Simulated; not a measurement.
Reaction (cleavage of the Si–B bond): `B[SiH](F)OC` + `N=C=O` → `CO[SiH](F)N=C=O` + BH₃

Gas-phase electronic energies from the program, PBE0-D4/def2-TZVP geometries. CBS: MP2 limit from def2 TZ/QZ plus the TZ coupled-cluster correction, frozen cores. This one scheme is used for every species. DFT in def2-TZVPP. B3LYP here is the variant with VWN-RPA as its local correlation; programs differ in this. One conformer a species, not always the lowest.

```tsv
level	ΔE (kJ/mol)	difference from CCSD(T)/CBS
PBE0-D4	-126.9	10.2
B3LYP-D4	-136.6	0.5
BHLYP-D4	-148.6	-11.5
CAM-B3LYP-D4	-140.3	-3.2
ωB97M-V	-138.4	-1.3
PBE	-113.2	23.9
BLYP	-123.6	13.5
r2SCANh	-135.5	1.6
LC-ωPBE	-128.6	8.5
RPA@PBE/def2-TZVPP	-133.6	3.5
MP2/def2-SVP	-144.2	-7.1
HF/def2-TZVPP	-159.0	-21.9
CCSD(T)/def2-TZVPP	-137.4	-0.3
HF/def2-QZVPP	-160.1	-23.0
SCS-MP2/def2-QZVPP	-146.7	-9.6
CCSD/CBS(def2)	-139.4	-2.3
CCSD(T)/CBS	-137.1	0
```

Largest T1 diagnostic among the species: 0.018.

From r2SCAN to r2SCAN0 (25 % exact exchange), in def2-TZVPP and without D4, ΔE moves by −6.0 kJ/mol. The D4 term adds −3.8 kJ/mol with B3LYP and −2.3 kJ/mol with PBE0; it sums over pairs of atoms, weighted by their polarisabilities, and B3LYP, whose exchange is more repulsive, gets the larger term. In def2-TZVPP, CCSD(T) changes the Hartree–Fock value by +21.6 kJ/mol (the triples alone add +2.4 kJ/mol) and MP2 changes it by +11.7 kJ/mol.

CCSD(T)/CBS has its own doubt, a few kJ/mol and more with outer-core shells, so smaller differences from it don't rank the levels.

Wall-clock times of runs on species here (4 to 11 atoms): PBE0-D4/def2-TZVPP single point (4 runs), 0.45 to 27 s each on 2 to 4 threads, plus one NVIDIA H100 GPU for one of the runs; PBE0-D4/def2-TZVP vibrational analysis (4 runs), 3.5 s to 2 min each on 2 to 4 threads, plus one NVIDIA H100 GPU for one of the runs. The processor was AMD EPYC 7R13 (where recorded). Some hosts and some GPUs were shared, so the times are rough. The program was a development build.
